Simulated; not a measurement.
Reactions of H$_{3}$SSb, SMILES `[SH][SbH2]`.

Computed with an electronic-structure code on PBE0-D4/def2-TZVP structures; ΔE is electronic, products minus reactants. CCSD(T)/CBS is the MP2 limit (def2-TZVPP, def2-QZVPP) plus CCSD(T) − MP2 in def2-TZVPP, frozen cores. This one scheme is used for every species. Elements past krypton have def2 core potentials. For Sb outer-core shells are correlated without core-valence functions, which leaves a few kJ/mol of doubt a bond. One conformer a species, not always the lowest.

Problem. Order these by ΔE at CCSD(T)/CBS, lowest first. (Best estimate.)
A. `[SH][SbH2]` + `SC[SiH2]SS` → `SC[SiH2][SbH2]` + `SSS`
B. `[SH][SbH2]` + `CCN` → `CC[NH][SbH2]` + H₂S
C. `[SH][SbH2]` + H₂ → stibine + H₂S

Solution. C (+26.6 kJ/mol), B (+58.8 kJ/mol), A (+85.1 kJ/mol).

Largest T1 diagnostic: 0.014, for `[SbH3]`.

Wall-clock times of runs on species here: PBE0-D4/def2-TZVP vibrational analysis (6 runs), 0.15 to 47 s each. They ran on 2 threads of Arm Neoverse V1 or Arm Neoverse V2 (where recorded). Some shared hosts; development build.
